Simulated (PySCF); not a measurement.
The numbers below are computed, except where a source is named.
## C2H9GeSi

C2H9GeSi is a small molecule (built as: C site whose three back bonds go to SiH3, CH3, GeH3), neutral, doublet. The structure, one conformer, was relaxed in the gas phase by PBE0-D3(BJ)/def2-SVP. No frequency run checks that it is a minimum.

SMILES: C[C]([SiH3])[GeH3]

| atom | x (Å) | y (Å) | z (Å) |
| --- | --- | --- | --- |
| C1 | 0.120 | 0.031 | -0.062 |
| Si2 | 0.051 | -1.788 | -0.433 |
| C3 | 0.966 | 0.935 | -0.905 |
| Ge4 | -0.945 | 0.857 | 1.330 |
| H5 | -0.581 | -2.032 | -1.773 |
| H6 | 1.436 | -2.358 | -0.496 |
| H7 | -0.735 | -2.522 | 0.604 |
| H8 | 1.580 | 0.397 | -1.646 |
| H9 | 1.652 | 1.542 | -0.285 |
| H10 | 0.345 | 1.662 | -1.462 |
| H11 | -2.059 | 1.723 | 0.700 |
| H12 | -0.050 | 1.788 | 2.177 |
| H13 | -1.588 | -0.208 | 2.234 |

EPR values by unrestricted B3LYP, IGLO-III on C Si, def2-TZVP-core on Ge, pcH-1 on H (-core: s and p functions uncontracted, three tight s functions added).

Predict g and the largest hyperfine couplings. Where does the spin sit?

g = 2.0004, 2.0019, 2.0028. The spin sits on C1 (95 %, bonded to 1 C + 1 Ge + 1 Si) by Mulliken populations.
```csv
atom,isotope,isotropic (MHz),"dipolar, principal values (MHz)"
C1,13C,79.6,"-70.3, -68.4, 138.7"
H10,1H,114.9,"-4.9, -3.0, 7.9"
H9,1H,94.5,"-4.7, -3.3, 8.1"
H5,1H,77.3,"-3.1, -1.7, 4.9"
H11,1H,65.3,"-2.5, -2.2, 4.6"
H6,1H,54.4,"-3.0, -2.1, 5.1"
```

How do the isotropic couplings move with BHandHLYP?

C1 79.6 to 103.2 MHz, H10 114.9 to 113.3 MHz, H9 94.5 to 93.3 MHz, H5 77.3 to 71.4 MHz.

Hyperfine couplings lack scalar relativity, which matters from Cu on.

The 2 runs behind this took 110 s in all, one thread each of AMD EPYC 9R45 96-Core on a shared host, launched as `OMP_NUM_THREADS=1 python cluster_run.py task.json out`.
